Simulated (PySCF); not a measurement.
How methods differ on the ionisation energy of Cm⁹⁰⁺

Cm⁹⁰⁺ [He] 2s2 2p2 [2p1/2^2, M_J = 0] → Cm⁹¹⁺ [He] 2s2 2p1 [2p1/2^1, M_J = 1/2], as a difference of total energies. Calculation: PySCF 2.14, in an uncontracted even-tempered set (16 s from 94 bohr⁻², ratio 2.4; 14 p from 120 bohr⁻², ratio 2.4; 5 d from 390 bohr⁻², ratio 2.6; 4 f from 590 bohr⁻², ratio 2.6); the two-component X2C-1e Hamiltonian. Correlated levels: nothing frozen; the 26 highest virtual spinors dropped. "Screened" scales the spin-orbit matrix elements by Boettger's factors to mimic the two-electron term; Breit and QED terms are absent.

```csv
method,ionisation energy (eV)
GHF (spin-free),30991.3
GMP2 (spin-free),30991.9
GHF (screened spin-orbit),34658.8
GMP2 (screened spin-orbit),34661.0
```

How much does correlation contribute at GMP2 (screened spin-orbit)?

34661.0 − (34658.8) = 2.2 eV, measured against GHF (screened spin-orbit).

For this ion Breit and QED terms and the two-electron picture change, all absent here, outweigh the correlation shift from GHF to GMP2.

The spin-free rows relax to the high-spin LS determinant and lack the spin-orbit shift.

The labels give the starting determinants; with spin-orbit coupling the two ends relaxed to ⟨J²⟩ = 0.00, ⟨L²⟩ = 1.33, ⟨S²⟩ = 1.33 and ⟨J²⟩ = 0.75, ⟨L²⟩ = 2.00, ⟨S²⟩ = 0.75.

For comparison: 34600 ± 300 eV (theoretical estimate listed by NIST; NIST Atomic Spectra Database, ionization energies).
